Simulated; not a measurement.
Level of theory: PBE-D3(BJ)/def2-SVP run with an electronic-structure code. No frequencies were computed at this level.

Input:
```yaml
crystal:
  periodic: [false, false, false]
  atoms:
    - { symbol: C, position_ang: [-4.754052, -3.648734, 1.008308] }
    - { symbol: C, position_ang: [-3.431906, -3.624142, 0.949032] }
    - { symbol: Si, position_ang: [-2.422136, -2.503182, -0.18408] }
    - { symbol: Si, position_ang: [-3.798305, -1.228631, -1.592415] }
    - { symbol: Si, position_ang: [-2.424248, 0.189432, -2.837372] }
    - { symbol: Si, position_ang: [-1.171873, -1.241902, -4.189741] }
    - { symbol: Si, position_ang: [0.273733, -2.474729, -2.83528] }
    - { symbol: Si, position_ang: [-1.137861, -3.866833, -1.603319] }
    - { symbol: Si, position_ang: [1.698292, -1.148661, -1.468465] }
    - { symbol: Si, position_ang: [3.042139, 0.314952, -2.776377] }
    - { symbol: Si, position_ang: [4.378079, 1.756942, -1.516899] }
    - { symbol: Si, position_ang: [3.001869, 2.989288, -0.09099] }
    - { symbol: Si, position_ang: [1.75925, 4.343663, -1.529057] }
    - { symbol: Si, position_ang: [0.344949, 2.981957, -2.791563] }
    - { symbol: Si, position_ang: [1.770233, 1.718631, -4.141595] }
    - { symbol: Si, position_ang: [-1.110385, 1.63374, -1.479419] }
    - { symbol: Si, position_ang: [-2.464876, 2.948699, -0.031779] }
    - { symbol: Si, position_ang: [-1.219871, 4.307351, 1.400836] }
    - { symbol: Si, position_ang: [0.193784, 2.950899, 2.669192] }
    - { symbol: Si, position_ang: [-1.233007, 1.682302, 4.013565] }
    - { symbol: Si, position_ang: [-2.476115, 0.260699, 2.639654] }
    - { symbol: Si, position_ang: [-3.827751, 1.698051, 1.393803] }
    - { symbol: Si, position_ang: [-1.111337, -1.163282, 1.310158] }
    - { symbol: Si, position_ang: [0.326011, -2.494535, 2.660823] }
    - { symbol: Si, position_ang: [1.746962, -1.243453, 4.025543] }
    - { symbol: Si, position_ang: [2.998724, 0.187797, 2.671074] }
    - { symbol: Si, position_ang: [4.364121, -1.224766, 1.410036] }
    - { symbol: Si, position_ang: [3.012854, -2.491955, -0.01027] }
    - { symbol: Si, position_ang: [1.762079, -3.852171, 1.417798] }
    - { symbol: Si, position_ang: [1.664825, 1.637586, 1.338263] }
    - { symbol: Si, position_ang: [0.286348, 0.240529, -0.07759] }
    - { symbol: H, position_ang: [-5.354464, -3.001385, 0.38762] }
    - { symbol: H, position_ang: [-5.303449, -4.306499, 1.665677] }
    - { symbol: H, position_ang: [-2.875547, -4.297289, 1.592986] }
    - { symbol: H, position_ang: [-4.560448, -2.11021, -2.494541] }
    - { symbol: H, position_ang: [-4.865544, -0.507903, -0.892433] }
    - { symbol: H, position_ang: [-3.253841, 1.067275, -3.689165] }
    - { symbol: H, position_ang: [-2.086452, -2.170352, -4.879014] }
    - { symbol: H, position_ang: [-0.512987, -0.574153, -5.314132] }
    - { symbol: H, position_ang: [1.163858, -3.295505, -3.682427] }
    - { symbol: H, position_ang: [-2.01871, -4.620292, -2.513898] }
    - { symbol: H, position_ang: [-0.429442, -4.942572, -0.904418] }
    - { symbol: H, position_ang: [3.901686, -0.545826, -3.615398] }
    - { symbol: H, position_ang: [5.490543, 1.089984, -0.837399] }
    - { symbol: H, position_ang: [5.081338, 2.68072, -2.424996] }
    - { symbol: H, position_ang: [3.831583, 3.832935, 0.794173] }
    - { symbol: H, position_ang: [1.068894, 5.44527, -0.855263] }
    - { symbol: H, position_ang: [2.677833, 5.060107, -2.431854] }
    - { symbol: H, position_ang: [-0.521519, 3.825382, -3.641089] }
    - { symbol: H, position_ang: [1.068634, 1.002503, -5.208924] }
    - { symbol: H, position_ang: [2.659895, 2.614426, -4.900319] }
    - { symbol: H, position_ang: [-3.307144, 3.791411, -0.906046] }
    - { symbol: H, position_ang: [-2.129271, 5.042995, 2.296651] }
    - { symbol: H, position_ang: [-0.518442, 5.393379, 0.713217] }
    - { symbol: H, position_ang: [1.053432, 3.795177, 3.524821] }
    - { symbol: H, position_ang: [-2.144493, 2.581418, 4.743211] }
    - { symbol: H, position_ang: [-0.544665, 0.989711, 5.105034] }
    - { symbol: H, position_ang: [-3.318465, -0.630992, 3.463586] }
    - { symbol: H, position_ang: [-4.944932, 1.032027, 0.721383] }
    - { symbol: H, position_ang: [-4.525151, 2.616073, 2.313048] }
    - { symbol: H, position_ang: [-0.553903, -3.336361, 3.499259] }
    - { symbol: H, position_ang: [1.059586, -0.561914, 5.12444] }
    - { symbol: H, position_ang: [2.655054, -2.153865, 4.745779] }
    - { symbol: H, position_ang: [3.837838, 1.058269, 3.520641] }
    - { symbol: H, position_ang: [5.112043, -2.118686, 2.311231] }
    - { symbol: H, position_ang: [5.440713, -0.519352, 0.7117] }
    - { symbol: H, position_ang: [3.861521, -3.339024, -0.873935] }
    - { symbol: H, position_ang: [1.089307, -4.964305, 0.742675] }
    - { symbol: H, position_ang: [2.674279, -4.557815, 2.336048] }
basis:
  gaussian: { orbitals: def2-svp }
hamiltonian:
  xc: pbe
  dispersion: d3bj
relax:
  max_steps: 150
  f_tol: 0.02
scf:
  lower_state_search: light
```

Output:

```
[...]
reference -230959.20230364 eV, -8487.5941348886 hartree; 228, 228 occupied and 512, 512 virtual orbitals, 8204 factors
relax step   4: F+E_penalty+E_count = -230964.63623014 eV  Δ(F+E_penalty+E_count) = -7.077e-3 eV  max|allowed force component| = 8.164e-2 eV/Å  Δτ_max = 0.0660 Å  (35 SCF iters, accepted)
these checks for a lower state are left out or cut short: starts, cluster_reference, orbital_swaps, neighbouring_geometries, increment
8204 factors; their error is unknown
mean field -230959.20638481 eV, -8487.5942848688 hartree, gradient 8.4e-6 eV, S^2 0.000000; 0 other end points of the search recorded, 0 dependent functions left out
reference -230959.20648547 eV, -8487.5942885682 hartree; 228, 228 occupied and 512, 512 virtual orbitals, 8204 factors
relax step   5: F+E_penalty+E_count = -230964.63995483 eV  Δ(F+E_penalty+E_count) = -3.725e-3 eV  max|allowed force component| = 7.146e-2 eV/Å  Δτ_max = 0.0614 Å  (36 SCF iters, accepted)
these checks for a lower state are left out or cut short: starts, cluster_reference, orbital_swaps, neighbouring_geometries, increment
8204 factors; their error is unknown
mean field -230959.20639203 eV, -8487.5942851342 hartree, gradient 9.6e-6 eV, S^2 0.000000; 0 other end points of the search recorded, 0 dependent functions left out
reference -230959.20649268 eV, -8487.5942888330 hartree; 228, 228 occupied and 512, 512 virtual orbitals, 8204 factors
relax step   6: F+E_penalty+E_count = -230964.64201154 eV  Δ(F+E_penalty+E_count) = -2.057e-3 eV  max|allowed force component| = 3.083e-2 eV/Å  Δτ_max = 0.0292 Å  (36 SCF iters, accepted)
these checks for a lower state are left out or cut short: starts, cluster_reference, orbital_swaps, neighbouring_geometries, increment
8204 factors; their error is unknown
mean field evaluation 64: about -230959.2062 eV, gradient 4.4e-1 eV
mean field -230959.20669843 eV, -8487.5942963942 hartree, gradient 8.5e-6 eV, S^2 0.000000; 0 other end points of the search recorded, 0 dependent functions left out
reference -230959.20679907 eV, -8487.5943000929 hartree; 228, 228 occupied and 512, 512 virtual orbitals, 8204 factors
relax step   7: F+E_penalty+E_count = -230964.64238369 eV  Δ(F+E_penalty+E_count) = -3.722e-4 eV  max|allowed force component| = 1.462e-2 eV/Å  Δτ_max = 0.0217 Å  (37 SCF iters, accepted)
these checks for a lower state are left out or cut short: starts, cluster_reference, orbital_swaps, neighbouring_geometries, increment
8204 factors; their error is unknown
mean field -230959.20650250 eV, -8487.5942891940 hartree, gradient 8.7e-6 eV, S^2 0.000000; 0 other end points of the search recorded, 0 dependent functions left out
reference -230959.20660314 eV, -8487.5942928925 hartree; 228, 228 occupied and 512, 512 virtual orbitals, 8204 factors
relax step   8: F+E_penalty+E_count = -230964.64266559 eV  Δ(F+E_penalty+E_count) = -2.819e-4 eV  max|allowed force component| = 1.705e-2 eV/Å  Δτ_max = 0.0315 Å  (36 SCF iters, accepted)
these checks for a lower state are left out or cut short: starts, cluster_reference, orbital_swaps, neighbouring_geometries, increment
8204 factors; their error is unknown
mean field -230959.20606651 eV, -8487.5942731718 hartree, gradient 8.7e-6 eV, S^2 0.000000; 0 other end points of the search recorded, 0 dependent functions left out
reference -230959.20616714 eV, -8487.5942768697 hartree; 228, 228 occupied and 512, 512 virtual orbitals, 8204 factors
relax step   9: F+E_penalty+E_count = -230964.64286896 eV  Δ(F+E_penalty+E_count) = -2.034e-4 eV  max|allowed force component| = 2.295e-2 eV/Å  Δτ_max = 0.0420 Å  (36 SCF iters, accepted)
these checks for a lower state are left out or cut short: starts, cluster_reference, orbital_swaps, neighbouring_geometries, increment
8204 factors; their error is unknown
mean field -230959.20600377 eV, -8487.5942708659 hartree, gradient 8.1e-6 eV, S^2 0.000000; 0 other end points of the search recorded, 0 dependent functions left out
reference -230959.20610437 eV, -8487.5942745629 hartree; 228, 228 occupied and 512, 512 virtual orbitals, 8204 factors
relax step  10: F+E_penalty+E_count = -230964.64288816 eV  Δ(F+E_penalty+E_count) = -1.920e-5 eV  max|allowed force component| = 6.395e-2 eV/Å  Δτ_max = 0.0540 Å  (35 SCF iters, accepted)
these checks for a lower state are left out or cut short: starts, cluster_reference, orbital_swaps, neighbouring_geometries, increment
8204 factors; their error is unknown
mean field -230959.20604282 eV, -8487.5942723012 hartree, gradient 2.4e-5 eV, S^2 0.000000; 0 other end points of the search recorded, 0 dependent functions left out
reference -230959.20614341 eV, -8487.5942759978 hartree; 228, 228 occupied and 512, 512 virtual orbitals, 8204 factors
relax step  11: F+E_penalty+E_count = -230964.64306634 eV  Δ(F+E_penalty+E_count) = -1.782e-4 eV  max|allowed force component| = 5.392e-2 eV/Å  Δτ_max = 0.0060 Å  (28 SCF iters, accepted)
these checks for a lower state are left out or cut short: starts, cluster_reference, orbital_swaps, neighbouring_geometries, increment
8204 factors; their error is unknown
mean field evaluation 96: about -230960.1372 eV, gradient 7.5e-1 eV
mean field -230959.20610269 eV, -8487.5942745011 hartree, gradient 1.2e-5 eV, S^2 0.000000; 0 other end points of the search recorded, 0 dependent functions left out
reference -230959.20620325 eV, -8487.5942781968 hartree; 228, 228 occupied and 512, 512 virtual orbitals, 8204 factors
relax step  12: F+E_penalty+E_count = -230964.64328549 eV  Δ(F+E_penalty+E_count) = -2.191e-4 eV  max|allowed force component| = 4.190e-3 eV/Å  Δτ_max = 0.0108 Å  (29 SCF iters, accepted)
these checks for a lower state are left out or cut short: starts, cluster_reference, orbital_swaps, neighbouring_geometries, increment
8204 factors; their error is unknown
mean field -230959.20580824 eV, -8487.5942636803 hartree, gradient 9.0e-6 eV, S^2 0.000000; 0 other end points of the search recorded, 0 dependent functions left out
reference -230959.20590877 eV, -8487.5942673747 hartree; 228, 228 occupied and 512, 512 virtual orbitals, 8204 factors
relax step  13: F+E_penalty+E_count = -230964.64338762 eV  Δ(F+E_penalty+E_count) = -1.021e-4 eV  max|allowed force component| = 1.336e-2 eV/Å  Δτ_max = 0.0301 Å  (36 SCF iters, accepted)
8204 factors; their error is unknown
mean field evaluation 128: about -230959.2058 eV, gradient 3.6e-3 eV
mean field -230959.20580824 eV, -8487.5942636803 hartree, gradient 1.3e-5 eV, S^2 0.000000; 1 other end points of the search recorded, 0 dependent functions left out
reference -230959.20590877 eV, -8487.5942673747 hartree; 228, 228 occupied and 512, 512 virtual orbitals, 8204 factors
Total energy: -230964.64348815 eV, -8487.7940947313 hartree
Atom 0 at    -4.832604    -3.509174     1.137943 Å, force    -0.013343     0.005483    -0.005620 eV/Å
Atom 1 at    -3.488793    -3.570705     1.042348 Å, force     0.013363     0.002934    -0.004568 eV/Å
Atom 2 at    -2.442297    -2.503206    -0.107378 Å, force     0.001282     0.001537     0.001517 eV/Å
Atom 3 at    -3.773986    -1.254921    -1.602404 Å, force    -0.000054     0.001157     0.001041 eV/Å
Atom 4 at    -2.398492     0.216627    -2.830807 Å, force     0.000516     0.001460    -0.001541 eV/Å
Atom 5 at    -1.122560    -1.238923    -4.180315 Å, force     0.000334    -0.001734     0.000408 eV/Å
Atom 6 at     0.329238    -2.486698    -2.801613 Å, force    -0.000718     0.003295     0.000346 eV/Å
Atom 7 at    -1.154462    -3.842964    -1.563695 Å, force     0.002344    -0.004088    -0.001130 eV/Å
Atom 8 at     1.675235    -1.107353    -1.441696 Å, force    -0.000611     0.000005     0.000332 eV/Å
Atom 9 at     3.027642     0.274140    -2.792657 Å, force     0.000336     0.000210     0.000354 eV/Å
Atom 10 at     4.369360     1.740103    -1.519081 Å, force     0.001153     0.000030    -0.000241 eV/Å
Atom 11 at     2.994295     2.974303    -0.050447 Å, force    -0.000833    -0.000732     0.000411 eV/Å
Atom 12 at     1.739555     4.335679    -1.514000 Å, force     0.000895     0.001278     0.000404 eV/Å
Atom 13 at     0.289543     2.974863    -2.785356 Å, force     0.000653     0.000400     0.000205 eV/Å
Atom 14 at     1.775855     1.747106    -4.146837 Å, force    -0.001363    -0.001365    -0.000157 eV/Å
Atom 15 at    -1.066742     1.585356    -1.446488 Å, force     0.000057    -0.000073     0.000259 eV/Å
Atom 16 at    -2.461460     2.915151    -0.086012 Å, force     0.000944    -0.002913     0.001999 eV/Å
Atom 17 at    -1.236261     4.285309     1.394059 Å, force     0.000639     0.002671    -0.002293 eV/Å
Atom 18 at     0.239961     2.937521     2.648546 Å, force    -0.001563    -0.000977    -0.001442 eV/Å
Atom 19 at    -1.223087     1.662650     3.992312 Å, force     0.000592    -0.000006     0.002948 eV/Å
Atom 20 at    -2.442015     0.181219     2.618138 Å, force     0.002013     0.000569    -0.003342 eV/Å
Atom 21 at    -3.813625     1.637765     1.367605 Å, force    -0.001141     0.001119    -0.000094 eV/Å
Atom 22 at    -1.061028    -1.142346     1.239781 Å, force    -0.003101    -0.001594     0.001157 eV/Å
Atom 23 at     0.294106    -2.512686     2.599407 Å, force     0.001288    -0.000191    -0.002120 eV/Å
Atom 24 at     1.729304    -1.260640     3.992480 Å, force     0.000219     0.000136     0.002641 eV/Å
Atom 25 at     2.982838     0.234319     2.663347 Å, force    -0.001154    -0.000924    -0.000900 eV/Å
Atom 26 at     4.375972    -1.206169     1.417032 Å, force     0.001327     0.000883    -0.000089 eV/Å
Atom 27 at     3.047051    -2.457773    -0.078515 Å, force    -0.000529     0.000816     0.000081 eV/Å
Atom 28 at     1.795855    -3.847302     1.361153 Å, force     0.000612    -0.001209    -0.000247 eV/Å
Atom 29 at     1.629923     1.597369     1.293280 Å, force     0.000447    -0.000623    -0.000161 eV/Å
Atom 30 at     0.299579     0.236811    -0.088268 Å, force    -0.000281     0.000158     0.000997 eV/Å
Atom 31 at    -5.431347    -2.817489     0.519238 Å, force     0.000235    -0.003023     0.004070 eV/Å
Atom 32 at    -5.397351    -4.147198     1.839739 Å, force     0.000463    -0.000178     0.001133 eV/Å
Atom 33 at    -2.942652    -4.279972     1.693251 Å, force    -0.000584    -0.003713     0.003206 eV/Å
Atom 34 at    -4.378734    -2.232496    -2.583270 Å, force     0.000107    -0.000301     0.000239 eV/Å
Atom 35 at    -4.907862    -0.537086    -0.921446 Å, force    -0.000209     0.001055    -0.000570 eV/Å
Atom 36 at    -3.258824     1.101216    -3.704274 Å, force     0.000492    -0.000175    -0.000146 eV/Å
Atom 37 at    -2.083610    -2.212100    -4.822049 Å, force    -0.000748    -0.000695    -0.000453 eV/Å
Atom 38 at    -0.394608    -0.515613    -5.279499 Å, force    -0.000028     0.000955    -0.000860 eV/Å
Atom 39 at     1.227011    -3.351007    -3.657607 Å, force    -0.000744    -0.001008     0.001104 eV/Å
Atom 40 at    -2.106438    -4.476401    -2.551692 Å, force     0.000274     0.000014     0.000221 eV/Å
Atom 41 at    -0.446985    -4.953506    -0.835428 Å, force    -0.001216    -0.000286     0.001058 eV/Å
Atom 42 at     3.907231    -0.596447    -3.660864 Å, force    -0.000168     0.000389     0.000110 eV/Å
Atom 43 at     5.482778     1.026732    -0.802804 Å, force     0.000080     0.000029    -0.000388 eV/Å
Atom 44 at     4.993453     2.724877    -2.480172 Å, force     0.000001     0.000110     0.000211 eV/Å
Atom 45 at     3.851195     3.841100     0.843877 Å, force    -0.000049    -0.000242    -0.000522 eV/Å
Atom 46 at     1.014239     5.439321    -0.794618 Å, force     0.000214    -0.000113     0.000172 eV/Å
Atom 47 at     2.713417     4.972713    -2.477731 Å, force    -0.000521    -0.000042    -0.000162 eV/Å
Atom 48 at    -0.597552     3.841141    -3.650215 Å, force     0.000260     0.000152     0.000600 eV/Å
Atom 49 at     1.075253     1.041575    -5.275001 Å, force    -0.000634    -0.000284    -0.000455 eV/Å
Atom 50 at     2.748905     2.733014    -4.750259 Å, force    -0.000020     0.000188    -0.000120 eV/Å
Atom 51 at    -3.332775     3.773713    -0.974441 Å, force     0.000024    -0.000637     0.000633 eV/Å
Atom 52 at    -2.222171     4.891996     2.365089 Å, force     0.000477    -0.000481    -0.000218 eV/Å
Atom 53 at    -0.532989     5.411124     0.687195 Å, force     0.000072     0.000114     0.000334 eV/Å
Atom 54 at     1.109618     3.810394     3.524530 Å, force    -0.000716    -0.000170    -0.000274 eV/Å
Atom 55 at    -2.212771     2.624340     4.608049 Å, force     0.000511    -0.000600    -0.000204 eV/Å
Atom 56 at    -0.507826     0.958990     5.112760 Å, force    -0.000205     0.000325    -0.000510 eV/Å
Atom 57 at    -3.299939    -0.724580     3.470814 Å, force     0.000417    -0.000134    -0.000204 eV/Å
Atom 58 at    -4.915669     0.915237     0.642854 Å, force    -0.000698    -0.001084     0.000549 eV/Å
Atom 59 at    -4.455007     2.601288     2.338880 Å, force    -0.000484     0.000567     0.000527 eV/Å
Atom 60 at    -0.594304    -3.396208     3.446694 Å, force     0.000023     0.000751    -0.000586 eV/Å
Atom 61 at     0.991372    -0.565186     5.103020 Å, force     0.000040    -0.000588    -0.000095 eV/Å
Atom 62 at     2.706934    -2.227063     4.619654 Å, force    -0.000056     0.000420     0.000007 eV/Å
Atom 63 at     3.828153     1.119764     3.550447 Å, force    -0.000781    -0.000422     0.000511 eV/Å
Atom 64 at     4.995683    -2.182846     2.389203 Å, force    -0.000137     0.000566    -0.000378 eV/Å
Atom 65 at     5.492111    -0.473257     0.725214 Å, force    -0.000095     0.000344     0.000173 eV/Å
Atom 66 at     3.931702    -3.304793    -0.964709 Å, force     0.000044     0.000232     0.000316 eV/Å
Atom 67 at     1.108734    -4.966924     0.628835 Å, force     0.000539     0.000055    -0.000267 eV/Å
Atom 68 at     2.763419    -4.463492     2.344674 Å, force    -0.000503     0.000196     0.000088 eV/Å
Dipole moment:    -0.153803    -0.123316     0.078019 e Å
```

Cost: very roughly 50 core-minutes.
